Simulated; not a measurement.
```yaml
crystal:
  periodic: [false, false, false]
  atoms:
    - {symbol: W, position_ang: [-0.165384, -0.199402, -0.510088]}
    - {symbol: Si, position_ang: [0.218421, 0.286476, 1.990467]}
    - {symbol: F, position_ang: [-0.694858, 1.477655, 2.599968]}
    - {symbol: F, position_ang: [1.733332, 0.689914, 2.390706]}
    - {symbol: F, position_ang: [-0.137723, -1.026091, 2.874161]}
    - {symbol: C, position_ang: [0.252864, 0.247093, -2.453278]}
    - {symbol: O, position_ang: [0.520256, 0.538108, -3.533262]}
    - {symbol: C, position_ang: [1.889036, -0.359245, -0.326450]}
    - {symbol: O, position_ang: [3.024920, -0.482786, -0.227233]}
    - {symbol: C, position_ang: [-2.252014, -0.158173, -0.533099]}
    - {symbol: O, position_ang: [-3.398281, -0.140560, -0.526256]}
    - {symbol: C, position_ang: [-0.300924, 1.858157, -0.322800]}
    - {symbol: O, position_ang: [-0.411664, 2.995420, -0.223855]}
    - {symbol: C, position_ang: [-0.143895, -2.290590, -0.584702]}
    - {symbol: O, position_ang: [-0.134085, -3.435977, -0.614269]}
basis:
  gaussian: {orbitals: def2-TZVPD, initial_orbitals: start.molden}
magnetization: {spin_polarized: true, initial_magnetization: 1}
hamiltonian: {xc: pbe0, dispersion: d4}
scf: {omitted_lower_state_checks: [starts]}
output: {orbitals: {seedname: orbitals}}
```

The file start.molden holds the orbitals of an earlier run on this structure, at another level or in another basis.

```sh
$ dft run in.yaml --threads 4 --pin off --events-out ev --progress --plain --max-ram 9574MiB
```

Does this run fit into the memory that it is given?

No. It has 591 basis functions, and the program plans for 12 GiB where 9 GiB are given.

The PBE0-D4/def2-TZVPD single point behind this (15 atoms in its input) lasted 38 s of wall time on 4 threads of Intel Xeon at 2.5 GHz. The host was shared, and the program was a development build.
